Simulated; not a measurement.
All numbers were calculated with an electronic-structure code.

A structure relaxed at PBE0-D4/def2-TZVP, charge 0, multiplicity 1:

Cartesian coordinates in Å:
```
C -0.709 0.985 0.665
C -0.246 -0.453 0.488
Ga 0.931 -0.743 -1.050
Cl 1.492 0.853 -2.366
Br 1.817 -2.777 -1.600
H 0.131 1.667 0.808
H -1.363 1.079 1.536
H -1.266 1.342 -0.204
H -1.089 -1.139 0.360
H 0.302 -0.815 1.364
```

(1) Give its formula and SMILES.

(2) Point group (tolerance 0.08 Å, 0.16 Å for H)?

(3) Summarise the bond lengths by kind.

Results:

(1) C2H5BrClGa, `C[CH2][Ga]([Cl])[Br]`.

(2) Cs.

(3) 1 × C–C 1.522 Å; 5 × C–H 1.092 to 1.094 Å; 1 × C–Ga 1.958 Å; 1 × Cl–Ga 2.143 Å; 1 × Br–Ga 2.286 Å.

Wall-clock times of runs on this molecule (10 atoms): PBE0-D4/def2-TZVP relaxation, 89 s; PBE0-D4/def2-TZVP vibrational analysis, 5 min. They ran on 4 threads of Arm Neoverse V1. The hosts were shared, and the program was a development build.
